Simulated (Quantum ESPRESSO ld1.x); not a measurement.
Ra V, configuration [Xe] 4f14 5d9 6s2 6p4 6d1 (not the ground configuration). Method: Dirac Kohn-Sham, PW91, spin-unpolarised, spherical densities, point nucleus; open shells are shared between the two j in proportion to 2j + 1; computed with ld1.x of Quantum ESPRESSO 7.5.

Normalised radial functions P(r) = r R(r) (large component), r in bohr:

| r | 5d3/2 |
|---|---|
| 0.00142 | 0.0001 |
| 0.00224 | 0.0003 |
| 0.003534 | 0.0009 |
| 0.005576 | 0.0026 |
| 0.008727 | 0.0076 |
| 0.01377 | 0.0222 |
| 0.02172 | 0.0618 |
| 0.03428 | 0.1542 |
| 0.05408 | 0.3157 |
| 0.08532 | 0.4476 |
| 0.1346 | 0.2420 |
| 0.2124 | -0.3976 |
| 0.3351 | -0.5717 |
| 0.5287 | 0.4111 |
| 0.8275 | 1.1801 |
| 1.306 | 0.7485 |
| 2.06 | 0.1614 |
| 3.25 | 0.0089 |
| 5.128 | 0.0001 |
| 8.09 | 0.0000 |

5d3/2: eigenvalue -117.57 eV, 2 radial nodes at r = 0.163, 0.453 bohr, <r> = 0.962 bohr, 90 % of the charge inside 1.40 bohr.

The calculation behind this took 1 s of wall time on one thread (processor not recorded).
